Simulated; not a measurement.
Lr, 103 electrons, occupied as [Rn] 5f14 7s2 7p1. Calculated with a radial shooting solver on a logarithmic mesh with Libxc functionals: non-relativistic Kohn-Sham, LDA (Slater exchange, Perdew-Wang correlation), spin-unpolarised, spherical densities, point nucleus; relativity is left out, which matters for an element this heavy.

X-ray form factor f0, the Fourier transform of the density (f0(0) = 103):

sin(theta)/lambda (1/angstrom)  f0 (electrons)
0.05                                   101.115
0.1                                     97.090
0.15                                    92.650
0.2                                     88.033
0.25                                    83.239
0.3                                     78.435
0.4                                     69.521
0.5                                     61.988
0.6                                     55.728
0.8                                     46.075
1                                       39.234
1.25                                    33.080
1.5                                     28.140
2                                       20.137

Timing: the calculation behind this took 2.7 s of wall time on one thread (processor not recorded).
